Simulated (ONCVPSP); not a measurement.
## Before and after: ONCV potential for plutonium (Pu)

* Element: Pu
* Generator: ONCVPSP 4.0.1
* Type: optimised norm-conserving Vanderbilt (ONCV)
* Functional: PBE
* Relativity: fully relativistic
* Frozen core: [Xe] 4f14 5d10
* Valence charge: 16
* Reference configuration: 5f5.5 6s2 6p6 6d0.5 7s2
* Partial waves: 6s+7s: rc 2.35 bohr, ncon 4, nbas 7, qcut 4.1 1/bohr, 3 projectors, debl 0.7 Ha; 6p: rc 2.90 bohr, ncon 4, nbas 7, qcut 5.8 1/bohr, 1 projector; 6d: rc 2.80 bohr, ncon 4, nbas 7, qcut 4.1 1/bohr, 2 projectors, debl 3.5 Ha; 5f: rc 1.45 bohr, ncon 5, nbas 9, qcut 13 1/bohr, 2 projectors, debl 1.3 Ha
* Local potential: polynomial inside 1.25 bohr (lpopt 3, dvloc0 0 Ha)
* Core correction: none

Open shells are filled in proportion to 2j + 1.

Change: d: qcut 2.5.

Cutoffs: the cutoffs (Ha) at which the residual kinetic energy of the hardest occupied pseudo-wave falls to 1 and 0.1 mHa per electron; they do not see the model core or the augmentation charge, which bear on the density cutoff. Errors are all-electron minus pseudo energies relative to the spin-unpolarised reference configuration.

Question: How do hardness, ghosts and transferability respond?

Answer: The potential gets neither clearly harder nor softer (59 Ha and 67 Ha → 59 Ha and 67 Ha); both files keep a bound ghost (p); the errors of the 4 common tests hardly move; the range in which the d5/2 phases agree widens (upper end 1.7 → at the end of the scan); the range in which the d3/2 phases agree widens (upper end 1.7 → at the end of the scan).

```csv
quantity,base,changed
"cutoff, loose",59 Ha,59 Ha
"cutoff, tight",67 Ha,67 Ha
loose cutoff by channel,"s 7.2 Ha, p 6.9 Ha, d 5.3 Ha, f 59 Ha","s 7.2 Ha, p 6.9 Ha, d 11 Ha, f 59 Ha"
bound ghosts,p3/2,p3/2
GHOST(+) flags under 300 eV,"s at 61.2 eV, d5/2 at 136.2 eV, d3/2 at 155.6 eV","s at 61.2 eV, d5/2 at 167.8 eV"
"error for 5f6 6s2 6p6 6d0 7s2, meV [ΔE -0.54 eV]",+37,+34
"error for 5f6 6s2 6p6 6d0 7s1, meV [ΔE 5.81 eV]",+53,+49
"error for 5f6 6s2 6p6 6d0 7s0, meV [ΔE 17.54 eV]",+66,+61
"error for 5f5 6s2 6p6 6d0 7s2, meV [ΔE 6.45 eV]",+67,+71
s: phases at 2.38 bohr within 0.05 rad from the reference energy up to (Ha; the scan ends near 5),to the end of the scan,to the end of the scan
p3/2: phases at 2.95 bohr within 0.05 rad from the reference energy up to (Ha; the scan ends near 5),-0.6,-0.6
p1/2: phases at 2.95 bohr within 0.05 rad from the reference energy up to (Ha; the scan ends near 5),-0.5,-0.5
d5/2: phases at 2.85 bohr within 0.05 rad from the reference energy up to (Ha; the scan ends near 5),1.7,to the end of the scan
d3/2: phases at 2.85 bohr within 0.05 rad from the reference energy up to (Ha; the scan ends near 5),1.7,to the end of the scan
f7/2: phases at 1.47 bohr within 0.05 rad from the reference energy up to (Ha; the scan ends near 5),to the end of the scan,to the end of the scan
f5/2: phases at 1.47 bohr within 0.05 rad from the reference energy up to (Ha; the scan ends near 5),to the end of the scan,to the end of the scan
```

 A true bound ghost makes a file unfit for plane-wave use even where its test errors are small: the radial tests pick states by their node count and pass the ghost by.

The phases are scanned on a grid, which can step over a narrow ghost, so a range of agreement may be shorter than given.

Of two timed runs behind this, the shorter needed 13 s of wall time and the longer 14 s, on one thread (processor not recorded).
